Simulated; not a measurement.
The numbers below are computed, except where a source is named.
The strontium ion Sr2+, 36 electrons, occupied as [Kr] (the NIST ground configuration). Level of theory: scalar-relativistic Kohn-Sham, B86b exchange with PBE correlation, spin-polarised, spherical densities, point nucleus (a radial shooting solver on a logarithmic mesh with Libxc functionals).

Local quantities along the radius. ELF = 1/(1 + alpha^2) is the electron localisation function; alpha = (tau - tau_W)/tau_unif compares the Pauli kinetic energy density with that of the uniform gas (summed over spins). tau is taken from the large components.

```
   r/bohr * ELF (the largest magnitude, 1, reaches the edge; | marks zero)
  0.00271 |                                                      *
  0.00313 |                                                      *
 0.003615 |                                                      *
 0.004141 |                                                      *
 0.004783 |                                                      *
 0.005524 |                                                      *
 0.006379 |                                                      *
 0.007367 |                                                      *
 0.008508 |                                                      *
 0.009826 |                                                      *
  0.01135 |                                                      *
  0.01311 |                                                      *
  0.01514 |                                                      *
  0.01748 |                                                      *
  0.02019 |                                                     *
  0.02331 |                                                    *
  0.02692 |                                                   *
  0.03109 |                                               *
  0.03591 |                                         *
  0.04114 |                                *
  0.04751 |                      *
  0.05487 |                 *
  0.06337 |                *
  0.07319 |                    *
  0.08452 |                           *
  0.09761 |                                   *
   0.1127 |                                        *
   0.1302 |                                          *
   0.1504 |                                        *
   0.1736 |                                *
   0.2005 |                     *
   0.2316 |              *
   0.2675 |               *
   0.3089 |                        *
   0.3567 |                                   *
   0.4087 |                                        *
    0.472 |                                          *
   0.5451 |                                        *
   0.6296 |                                *
   0.7271 |                   *
   0.8397 |          *
   0.9697 |            *
     1.12 |                          *
    1.293 |                                        *
    1.494 |                                             *
    1.725 |                                              *
    1.992 |                                           *
    2.301 |                                   *
    2.657 |                       *
    3.069 |         *
    3.544 |  *
     4.06 |*
    4.689 *
    5.416 *
```

On this mesh the ELF has minima near r = 0.063, 0.23, 0.84 bohr, which separate the shells, and maxima near 0.0015 (1.00), 0.13 (0.78), 0.47 (0.78), 1.7 (0.85).

Time and hardware: the calculation behind this needed 0.26 s of wall time on one thread of Arm Neoverse N1. The host was shared with other jobs.
